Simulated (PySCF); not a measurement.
Compound: C2H6O2Si.
SMILES with atom numbers: `[O:1]=[CH:2][CH2:3][O:4][SiH3:5]` (hydrogens: H6 on C2; H7, H8 on C3; H9, H10, H11 on Si5)

The calculation used PBE0-D3(BJ)/def2-SVP geometry optimisation, gas phase in PySCF 2.14.0.

Entries marked ? are missing. Bonds in one row agree within 0.01 Å.

```json
{"coordinate": "O1=C2", "value": "?"}
{"coordinate": "C2–C3", "value": "?"}
{"coordinate": "C3–O4", "value": "1.394 Å"}
{"coordinate": "O4–Si5", "value": "?"}
{"coordinate": "C2–H6", "value": "1.122 Å"}
{"coordinate": "C3–H7, C3–H8", "value": "1.109 Å"}
{"coordinate": "Si5–H9, Si5–H11", "value": "1.496 Å"}
{"coordinate": "Si5–H10", "value": "1.486 Å"}
{"coordinate": "O1–C2–C3", "value": "123.4°"}
{"coordinate": "O1–C2–H6", "value": "123.1°"}
{"coordinate": "C3–C2–H6", "value": "113.5°"}
{"coordinate": "C2–C3–O4", "value": "?"}
{"coordinate": "C2–C3–H7", "value": "107.7°"}
{"coordinate": "O4–C3–H7", "value": "112.6°"}
{"coordinate": "H7–C3–H8", "value": "?"}
{"coordinate": "C3–O4–Si5", "value": "123.8°"}
{"coordinate": "O4–Si5–H9", "value": "110.2°"}
{"coordinate": "O4–Si5–H10", "value": "106.3°"}
{"coordinate": "H9–Si5–H10", "value": "?"}
{"coordinate": "H9–Si5–H11", "value": "?"}
```

Fill in the missing values.

- O1=C2 = 1.199 Å, drawn double (aldehyde oxygen to aldehyde carbon); 0.19 Å below the sum of covalent radii, 1.39 Å.
- C2–C3 = 1.512 Å, drawn single (aldehyde carbon to sp3 carbon bound to oxygen); 0.02 Å above the sum of covalent radii, 1.49 Å.
- O4–Si5 = 1.670 Å, drawn single (silyl ether oxygen to oxygen-bound silicon); 0.10 Å below the sum of covalent radii, 1.77 Å.
- C2–C3–O4 = 109.5°, at the sp3 carbon bound to oxygen; the outer atoms are 2.375 Å apart.
- H7–C3–H8 = 106.5°, at the sp3 carbon bound to oxygen; the outer atoms are 1.777 Å apart.
- H9–Si5–H10 = 110.7°, at the oxygen-bound silicon; the outer atoms are 2.454 Å apart.
- H9–Si5–H11 = 108.5°, at the oxygen-bound silicon; the outer atoms are 2.428 Å apart.

Radii are Cordero's, carbon taken as 0.76, 0.73 or 0.69 Å for four, three, and two or fewer neighbours.

Stationary, but not proved a minimum. One conformer, not necessarily the lowest (O1–C2–C3–O4 180°, C2–C3–O4–Si5 -178°).

The run took 22 s on one thread of an Arm Neoverse V2, on a shared host. These figures are those of the optimisation.
